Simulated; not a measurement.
# Molecular dynamics of C₃H₁₁NOSi

The input (input.yaml):

```yaml
crystal:
  periodic: [false, false, false]
  atoms:
    - { symbol: C, position_ang: [-1.49814, -0.331038, -0.450358] }
    - { symbol: C, position_ang: [0.027592, -0.539935, -0.291845] }
    - { symbol: Si, position_ang: [0.410207, -1.688704, 1.149079] }
    - { symbol: C, position_ang: [0.781947, 0.817369, -0.096628] }
    - { symbol: "N", position_ang: [0.529803, 1.894392, -1.111191] }
    - { symbol: O, position_ang: [0.406602, 1.320659, 1.2052] }
    - { symbol: H, position_ang: [-1.737493, 0.23146, -1.355708] }
    - { symbol: H, position_ang: [-1.898585, 0.215341, 0.405983] }
    - { symbol: H, position_ang: [-2.015585, -1.29033, -0.515697] }
    - { symbol: H, position_ang: [0.411371, -0.992736, -1.211142] }
    - { symbol: H, position_ang: [0.026148, -3.021769, 0.792659] }
    - { symbol: H, position_ang: [-0.316659, -1.299854, 2.317749] }
    - { symbol: H, position_ang: [1.81478, -1.672425, 1.424072] }
    - { symbol: H, position_ang: [1.872478, 0.616576, -0.148299] }
    - { symbol: H, position_ang: [-0.505145, 1.961564, -1.233552] }
    - { symbol: H, position_ang: [0.871618, 1.530694, -2.029306] }
    - { symbol: H, position_ang: [0.800261, 2.248336, 1.189184] }
basis:
  gaussian: { orbitals: STO-3G }
hamiltonian:
  xc: { name: BHLYP }
md:
  timestep: 0.5
  n_steps: 245
  ensemble: nve
  temperature: 1000.0
  initial_velocities: maxwell_boltzmann
  seed: 706474
scf:
  lower_state_search: "off"
```

Launched with:

```bash
$ dft run input.yaml --threads 1 --pin off --max-ram 2048MiB --backend cpu --events-out ev --progress --plain --runs-dir out
```

It starts from a relaxed structure.

Output, in part (one step line in 9, the closing report, with atoms numbered from 0):

```
md step     0: t =     0.00 fs  T =  1000.0 K  F+E_penalty+E_count = -14523.38262490 eV  E_kin = 1.938900 eV  conserved = -14521.44372492 eV  (12 SCF iters)
md step     9: t =     4.50 fs  T =   466.5 K  F+E_penalty+E_count = -14522.34071211 eV  E_kin = 0.904563 eV  conserved = -14521.43614899 eV  (19 SCF iters)
md step    18: t =     9.00 fs  T =   541.2 K  F+E_penalty+E_count = -14522.48748430 eV  E_kin = 1.049341 eV  conserved = -14521.43814355 eV  (19 SCF iters)
md step    27: t =    13.50 fs  T =   580.3 K  F+E_penalty+E_count = -14522.56118621 eV  E_kin = 1.125199 eV  conserved = -14521.43598770 eV  (19 SCF iters)
md step    36: t =    18.00 fs  T =   346.0 K  F+E_penalty+E_count = -14522.10665644 eV  E_kin = 0.670806 eV  conserved = -14521.43584996 eV  (19 SCF iters)
md step    45: t =    22.50 fs  T =   359.7 K  F+E_penalty+E_count = -14522.13140492 eV  E_kin = 0.697358 eV  conserved = -14521.43404660 eV  (19 SCF iters)
md step    54: t =    27.00 fs  T =   459.3 K  F+E_penalty+E_count = -14522.32455143 eV  E_kin = 0.890622 eV  conserved = -14521.43392944 eV  (19 SCF iters)
md step    63: t =    31.50 fs  T =   321.3 K  F+E_penalty+E_count = -14522.05757422 eV  E_kin = 0.623039 eV  conserved = -14521.43453472 eV  (19 SCF iters)
md step    72: t =    36.00 fs  T =   502.8 K  F+E_penalty+E_count = -14522.41161905 eV  E_kin = 0.974861 eV  conserved = -14521.43675796 eV  (19 SCF iters)
md step    81: t =    40.50 fs  T =   555.6 K  F+E_penalty+E_count = -14522.51278800 eV  E_kin = 1.077264 eV  conserved = -14521.43552376 eV  (19 SCF iters)
md step    90: t =    45.00 fs  T =   483.3 K  F+E_penalty+E_count = -14522.37243822 eV  E_kin = 0.937001 eV  conserved = -14521.43543734 eV  (19 SCF iters)
md step    99: t =    49.50 fs  T =   539.1 K  F+E_penalty+E_count = -14522.48232644 eV  E_kin = 1.045244 eV  conserved = -14521.43708288 eV  (19 SCF iters)
md step   108: t =    54.00 fs  T =   544.1 K  F+E_penalty+E_count = -14522.49275409 eV  E_kin = 1.054995 eV  conserved = -14521.43775949 eV  (19 SCF iters)
md step   117: t =    58.50 fs  T =   538.3 K  F+E_penalty+E_count = -14522.48226146 eV  E_kin = 1.043800 eV  conserved = -14521.43846119 eV  (19 SCF iters)
md step   126: t =    63.00 fs  T =   342.3 K  F+E_penalty+E_count = -14522.09876053 eV  E_kin = 0.663698 eV  conserved = -14521.43506289 eV  (19 SCF iters)
md step   135: t =    67.50 fs  T =   485.7 K  F+E_penalty+E_count = -14522.37918379 eV  E_kin = 0.941752 eV  conserved = -14521.43743200 eV  (18 SCF iters)
md step   144: t =    72.00 fs  T =   481.9 K  F+E_penalty+E_count = -14522.36993183 eV  E_kin = 0.934419 eV  conserved = -14521.43551261 eV  (19 SCF iters)
md step   153: t =    76.50 fs  T =   331.2 K  F+E_penalty+E_count = -14522.07436309 eV  E_kin = 0.642254 eV  conserved = -14521.43210940 eV  (19 SCF iters)
md step   162: t =    81.00 fs  T =   413.0 K  F+E_penalty+E_count = -14522.23296987 eV  E_kin = 0.800753 eV  conserved = -14521.43221697 eV  (19 SCF iters)
md step   171: t =    85.50 fs  T =   548.9 K  F+E_penalty+E_count = -14522.49746858 eV  E_kin = 1.064311 eV  conserved = -14521.43315794 eV  (19 SCF iters)
md step   180: t =    90.00 fs  T =   417.1 K  F+E_penalty+E_count = -14522.24201172 eV  E_kin = 0.808623 eV  conserved = -14521.43338899 eV  (18 SCF iters)
md step   189: t =    94.50 fs  T =   559.3 K  F+E_penalty+E_count = -14522.52029915 eV  E_kin = 1.084524 eV  conserved = -14521.43577558 eV  (19 SCF iters)
md step   198: t =    99.00 fs  T =   482.2 K  F+E_penalty+E_count = -14522.36974789 eV  E_kin = 0.934873 eV  conserved = -14521.43487470 eV  (19 SCF iters)
md step   207: t =   103.50 fs  T =   550.6 K  F+E_penalty+E_count = -14522.50594374 eV  E_kin = 1.067603 eV  conserved = -14521.43834081 eV  (19 SCF iters)
md step   216: t =   108.00 fs  T =   477.8 K  F+E_penalty+E_count = -14522.36331528 eV  E_kin = 0.926486 eV  conserved = -14521.43682909 eV  (19 SCF iters)
md step   225: t =   112.50 fs  T =   524.2 K  F+E_penalty+E_count = -14522.45409420 eV  E_kin = 1.016384 eV  conserved = -14521.43770973 eV  (19 SCF iters)
md step   234: t =   117.00 fs  T =   522.3 K  F+E_penalty+E_count = -14522.44967353 eV  E_kin = 1.012646 eV  conserved = -14521.43702778 eV  (18 SCF iters)
md step   243: t =   121.50 fs  T =   519.5 K  F+E_penalty+E_count = -14522.44451275 eV  E_kin = 1.007289 eV  conserved = -14521.43722341 eV  (19 SCF iters)
md step   245: t =   122.50 fs  T =   543.7 K  F+E_penalty+E_count = -14522.49248564 eV  E_kin = 1.054206 eV  conserved = -14521.43827955 eV  (19 SCF iters)
Total energy: -14522.49263363 eV, -533.6917605869 hartree
Atom 0 at    -1.553370    -0.413476    -0.422610 Å, force     1.167664    -0.232093     0.027070 eV/Å
Atom 1 at     0.009093    -0.461370    -0.285071 Å, force    -0.084919    -2.653189    -0.938545 eV/Å
Atom 2 at     0.393378    -1.668362     1.122190 Å, force     2.072986    -0.107374    -0.842223 eV/Å
Atom 3 at     0.805028     0.843191    -0.100483 Å, force     0.514889    -0.023440     2.867989 eV/Å
Atom 4 at     0.535093     1.833794    -1.112814 Å, force    -1.040353     1.196062    -2.490586 eV/Å
Atom 5 at     0.507696     1.336970     1.266421 Å, force    -0.642518     1.143571    -1.383035 eV/Å
Atom 6 at    -1.728826     0.236610    -1.231522 Å, force    -1.038604     1.064010    -1.491882 eV/Å
Atom 7 at    -2.035271     0.003507     0.433331 Å, force    -0.485782     0.243458     1.013992 eV/Å
Atom 8 at    -2.015263    -1.391199    -0.675687 Å, force     0.734560     0.577263     0.362960 eV/Å
Atom 9 at     0.301061    -0.802007    -1.309908 Å, force     0.272159    -0.520118     1.187151 eV/Å
Atom 10 at    -0.017844    -2.986689     0.700398 Å, force     0.515292     0.156971     0.008506 eV/Å
Atom 11 at    -0.358899    -1.440800     2.289756 Å, force    -0.336763     0.498609     0.508748 eV/Å
Atom 12 at     1.860281    -1.510321     1.410232 Å, force    -1.677635    -0.617517    -0.205198 eV/Å
Atom 13 at     1.919259     0.773535    -0.114987 Å, force    -0.459434    -1.226687    -0.107947 eV/Å
Atom 14 at    -0.422653     1.605513    -1.493471 Å, force     0.345019     0.548702     0.239922 eV/Å
Atom 15 at     1.144961     1.569764    -1.935419 Å, force    -0.179811     0.439216     0.510853 eV/Å
Atom 16 at     0.070702     2.223804     0.997838 Å, force     0.323248    -0.487444     0.732226 eV/Å
Dipole moment:    -0.124040    -0.188598    -0.409668 e Å
```

All steps were run. The conserved energy stayed within 0.75 meV per atom of its start (net change 0.32 meV per atom), so the integration is sound. Over the second half the temperature averaged 0.48 of the 1000 K drawn at the start: a run that starts near a minimum puts about half its kinetic energy into the potential. A run of 0.12 ps of so small a system gives no equilibrium averages. Limits of this set-up: minimal basis.

The same pairs are bonded in the first frame and the last. Pairs count as bonded within 1.25 times the sum of covalent radii (0.12 Å more for H–H).

Last frame:

```xyz
17
Properties=species:S:1:pos:R:3
C -1.553 -0.413 -0.423
C 0.009 -0.461 -0.285
Si 0.393 -1.668 1.122
C 0.805 0.843 -0.101
N 0.535 1.834 -1.113
O 0.508 1.337 1.266
H -1.729 0.237 -1.232
H -2.035 0.004 0.433
H -2.015 -1.391 -0.676
H 0.301 -0.802 -1.310
H -0.018 -2.987 0.700
H -0.359 -1.441 2.290
H 1.860 -1.510 1.410
H 1.919 0.773 -0.115
H -0.423 1.605 -1.494
H 1.145 1.570 -1.935
H 0.071 2.224 0.998
```

The run took 13 min on 1 thread of Arm Neoverse V1 (shared host), peak memory 0.094 GiB.
